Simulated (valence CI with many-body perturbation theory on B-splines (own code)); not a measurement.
**E1 transitions of Lv CI**

Computed by relativistic CI+MBPT: six valence electrons over a frozen Dirac-Fock core [Ne], radial functions for each j: 9 s, 9 p, 8 d, 6 f, 3 g, 1 h, with the one-electron correlation potential Σ1, the two-electron term Σ2, the three-electron term Σ3, Breit, model QED; selected CI, second order for the rest, scaled by the run's own slope (own B-spline code, finite nucleus).

The last digits are not significant, and no measured levels were compared; by estimate large intervals hold to a few tenths of a per cent, small ones and those within an open d or f shell to about a per cent. Among the levels kept, up to 1800 cm⁻¹ of a level comes from second order outside the variational space, and about a tenth of that is noise between levels of different J, which matters for small intervals. The start configuration was taken from a lighter ion of the sequence.

Lines 101 to 150 of 194 in falling wavelength, among levels below 37012 × 10³ cm⁻¹, chosen from the strongest by gf and those to the six lowest levels. Wavelengths and rates use the calculated energies. Electric multipoles are in the length gauge with retardation, E1 and E2 with the static RPA response of the core. Weak lines are less certain than strong ones. Lines between different terms over intervals too small for the method are left out, as are lines whose strength nearly cancels. The highest levels of a list are the least certain.

Levels are named by their leading jj configuration (3d3/2^4 stands for four electrons in 3d with j = 3/2), which in mixed levels can hold well under half, so a name can repeat and another be missing. Letters in brackets count levels of one name in rising energy.

| λ vac (Å) | Upper | Lower | A (s⁻¹) | log gf | Branch % |
| --- | --- | --- | --- | --- | --- |
| 26.32 | (3s^2 3p1/2 3p3/2^2 3d3/2) J=3 [b] | (3s^2 3p1/2 3p3/2^3) J=2 | 6.55e+09 | -2.32 | 0.0 |
| 26.02 | (3s^2 3p1/2^2 3d3/2^2) J=0 | (3s^2 3p1/2^2 3p3/2 3d3/2) J=1 | 1.17e+11 | -1.93 | 100.0 |
| 26.02 | (3s 3p1/2^2 3p3/2^2 3d3/2) J=2 [c] | (3s^2 3p1/2 3p3/2^2 3d3/2) J=2 [a] | 1.24e+10 | -2.20 | 0.0 |
| 25.81 | (3s^2 3p1/2^2 3d3/2 3d5/2) J=4 | (3s^2 3p1/2^2 3p3/2 3d5/2) J=4 | 4.64e+10 | -1.38 | 1.0 |
| 25.79 | (3s 3p1/2^2 3p3/2^2 3d3/2) J=2 [b] | (3s 3p1/2^2 3p3/2^3) J=2 | 9.09e+09 | -2.34 | 0.0 |
| 25.32 | (3s^2 3p1/2 3p3/2^2 3d3/2) J=2 [c] | (3s^2 3p1/2 3p3/2^3) J=2 | 5.25e+09 | -2.60 | 0.0 |
| 24.03 | (3s^2 3p1/2 3p3/2^2 3d3/2) J=1 [c] | (3s^2 3p1/2 3p3/2^3) J=1 | 2.83e+10 | -2.13 | 0.0 |
| 23.46 | (3s^2 3p1/2 3p3/2 3d3/2^2) J=2 [b] | (3s^2 3p1/2 3p3/2^2 3d3/2) J=1 [b] | 6.58e+09 | -2.57 | 0.0 |
| 11.61 | (3s^2 3p1/2^2 3d5/2^2) J=2 | (3s^2 3p1/2^2 3p3/2 3d5/2) J=1 | 2.37e+12 | -0.62 | 25.0 |
| 11.58 | (3s^2 3p1/2^2 3d5/2^2) J=4 | (3s^2 3p1/2^2 3p3/2 3d5/2) J=3 | 6.35e+12 | 0.06 | 72.8 |
| 11.51 | (3s^2 3p1/2^2 3d3/2 3d5/2) J=3 | (3s^2 3p1/2^2 3p3/2 3d3/2) J=3 | 8.13e+11 | -0.95 | 18.4 |
| 11.48 | (3s^2 3p1/2^2 3p3/2 3d5/2) J=2 | (3s^2 3p1/2^2 3p3/2^2) J=2 | 2.93e+12 | -0.54 | 100.0 |
| 11.38 | (3s^2 3p1/2^2 3d5/2^2) J=2 | (3s^2 3p1/2^2 3p3/2 3d5/2) J=3 | 1.18e+12 | -0.94 | 12.4 |
| 11.35 | (3s^2 3p1/2^2 3d3/2 3d5/2) J=3 | (3s^2 3p1/2^2 3p3/2 3d3/2) J=2 | 3.57e+12 | -0.32 | 80.6 |
| 11.33 | (3s^2 3p1/2^2 3d3/2 3d5/2) J=2 | (3s^2 3p1/2^2 3p3/2 3d3/2) J=1 | 2.81e+12 | -0.57 | 60.3 |
| 11.32 | (3s^2 3p1/2^2 3p3/2 3d5/2) J=1 | (3s^2 3p1/2^2 3p3/2^2) J=0 | 4.43e+12 | -0.59 | 89.8 |
| 11.31 | (3s^2 3p1/2^2 3d3/2 3d5/2) J=2 | (3s^2 3p1/2^2 3p3/2 3d3/2) J=3 | 1.23e+11 | -1.93 | 2.6 |
| 11.26 | (3s^2 3p1/2^2 3d3/2 3d5/2) J=4 | (3s^2 3p1/2^2 3p3/2 3d3/2) J=3 | 4.62e+12 | -0.10 | 98.8 |
| 11.21 | (3s^2 3p1/2^2 3d3/2 3d5/2) J=1 | (3s^2 3p1/2^2 3p3/2 3d3/2) J=0 | 2.35e+12 | -0.88 | 48.8 |
| 11.20 | (3s^2 3p1/2^2 3d3/2 3d5/2) J=1 | (3s^2 3p1/2^2 3p3/2 3d3/2) J=1 | 2.15e+12 | -0.92 | 44.6 |
| 11.18 | (3s^2 3p1/2^2 3p3/2 3d5/2) J=3 | (3s^2 3p1/2^2 3p3/2^2) J=2 | 7.61e+12 | 0.00 | 100.0 |
| 11.15 | (3s^2 3p1/2^2 3d3/2 3d5/2) J=2 | (3s^2 3p1/2^2 3p3/2 3d3/2) J=2 | 1.69e+12 | -0.80 | 36.2 |
| 11.13 | (3s^2 3p1/2^2 3d5/2^2) J=0 | (3s^2 3p1/2^2 3p3/2 3d5/2) J=1 | 1.02e+13 | -0.72 | 100.0 |
| 11.09 | (3s^2 3p1/2^2 3d5/2^2) J=4 | (3s^2 3p1/2^2 3p3/2 3d5/2) J=4 | 2.37e+12 | -0.41 | 27.1 |
| 11.08 | (3s^2 3p1/2^2 3d5/2^2) J=2 | (3s^2 3p1/2^2 3p3/2 3d5/2) J=2 | 5.91e+12 | -0.26 | 62.4 |
| 11.03 | (3s^2 3p1/2^2 3d3/2 3d5/2) J=1 | (3s^2 3p1/2^2 3p3/2 3d3/2) J=2 | 2.71e+11 | -1.83 | 5.6 |
| 10.96 | (3s^2 3p1/2^2 3p3/2 3d5/2) J=1 | (3s^2 3p1/2^2 3p3/2^2) J=2 | 5.04e+11 | -1.57 | 10.2 |
| 7.130 | (3s^2 3p1/2^2 3d5/2^2) J=4 | (3s^2 3p1/2^2 3p3/2 3d3/2) J=3 | 7.28e+09 | -3.30 | 0.1 |
| 7.060 | (3s^2 3p1/2^2 3d5/2^2) J=2 | (3s^2 3p1/2^2 3p3/2 3d3/2) J=1 | 8.42e+09 | -3.50 | 0.1 |
| 7.053 | (3s^2 3p1/2^2 3d5/2^2) J=2 | (3s^2 3p1/2^2 3p3/2 3d3/2) J=3 | 1.74e+09 | -4.19 | 0.0 |
| 6.993 | (3s^2 3p1/2^2 3d5/2^2) J=2 | (3s^2 3p1/2^2 3p3/2 3d3/2) J=2 | 2.85e+09 | -3.98 | 0.0 |
| 6.880 | (3s^2 3p1/2^2 3d5/2^2) J=0 | (3s^2 3p1/2^2 3p3/2 3d3/2) J=1 | 5.60e+08 | -5.40 | 0.0 |
| 3.882 | (3s^2 3p1/2 3p3/2^3) J=1 | (3s^2 3p1/2^2 3p3/2 3d3/2) J=0 | 1.98e+10 | -3.87 | 3.7 |
| 3.880 | (3s^2 3p1/2 3p3/2^3) J=1 | (3s^2 3p1/2^2 3p3/2 3d3/2) J=1 | 4.05e+10 | -3.56 | 7.7 |
| 3.865 | (3s^2 3p1/2 3p3/2^3) J=2 | (3s^2 3p1/2^2 3p3/2 3d3/2) J=1 | 1.29e+11 | -2.84 | 24.5 |
| 3.863 | (3s^2 3p1/2 3p3/2^3) J=2 | (3s^2 3p1/2^2 3p3/2 3d3/2) J=3 | 1.27e+08 | -5.85 | 0.0 |
| 3.860 | (3s^2 3p1/2 3p3/2^3) J=1 | (3s^2 3p1/2^2 3p3/2 3d3/2) J=2 | 3.38e+08 | -5.64 | 0.1 |
| 3.845 | (3s^2 3p1/2 3p3/2^3) J=2 | (3s^2 3p1/2^2 3p3/2 3d3/2) J=2 | 1.16e+11 | -2.89 | 22.1 |
| 3.747 | (3s 3p1/2^2 3p3/2^2 3d3/2) J=4 | (3s^2 3p1/2^2 3p3/2 3d5/2) J=3 | 4.23e+11 | -2.10 | 0.9 |
| 3.721 | (3s 3p1/2^2 3p3/2^2 3d3/2) J=3 [a] | (3s^2 3p1/2^2 3p3/2 3d5/2) J=2 | 1.67e+11 | -2.61 | 0.4 |
| 3.705 | (3s 3p1/2^2 3p3/2^2 3d3/2) J=2 [b] | (3s^2 3p1/2^2 3p3/2 3d5/2) J=1 | 2.49e+11 | -2.59 | 0.3 |
| 3.137 | (3s 3p1/2^2 3p3/2^2 3d3/2) J=2 [a] | (3s^2 3p1/2^2 3p3/2 3d3/2) J=1 | 1.96e+13 | -0.84 | 66.7 |
| 3.135 | (3s 3p1/2^2 3p3/2^2 3d3/2) J=2 [a] | (3s^2 3p1/2^2 3p3/2 3d3/2) J=3 | 1.78e+11 | -2.88 | 0.6 |
| 3.133 | (3s 3p1/2^2 3p3/2^2 3d3/2) J=1 [a] | (3s^2 3p1/2^2 3p3/2 3d3/2) J=0 | 2.30e+13 | -0.99 | 57.9 |
| 3.132 | (3s 3p1/2^2 3p3/2^2 3d3/2) J=1 [a] | (3s^2 3p1/2^2 3p3/2 3d3/2) J=1 | 1.58e+13 | -1.16 | 39.7 |
| 3.124 | (3s 3p1/2^2 3p3/2^2 3d3/2) J=2 [a] | (3s^2 3p1/2^2 3p3/2 3d3/2) J=2 | 9.49e+12 | -1.16 | 32.3 |
| 3.122 | (3s 3p1/2^2 3p3/2^2 3d3/2) J=3 [a] | (3s^2 3p1/2^2 3p3/2 3d3/2) J=3 | 2.12e+12 | -1.66 | 4.7 |
| 3.119 | (3s 3p1/2^2 3p3/2^2 3d3/2) J=1 [a] | (3s^2 3p1/2^2 3p3/2 3d3/2) J=2 | 8.13e+11 | -2.45 | 2.0 |
| 3.118 | (3s 3p1/2^2 3p3/2^2 3d3/2) J=4 | (3s^2 3p1/2^2 3p3/2 3d3/2) J=3 | 4.42e+13 | -0.24 | 98.7 |
| 3.110 | (3s 3p1/2^2 3p3/2^2 3d3/2) J=3 [a] | (3s^2 3p1/2^2 3p3/2 3d3/2) J=2 | 4.29e+13 | -0.36 | 94.5 |

(1) How does gf follow from A for the line at 26.32 Å?

## Answers

(1) gf = 1.4992 × (2J+1)_upper × A / σ², with σ = 3799742 cm⁻¹ and 2J+1 = 7: gf = 0.00476.

Timing: the run behind this took 7.2 min on one thread of Intel Xeon at 2.3 GHz. The host was shared with other jobs, which can slow a run.
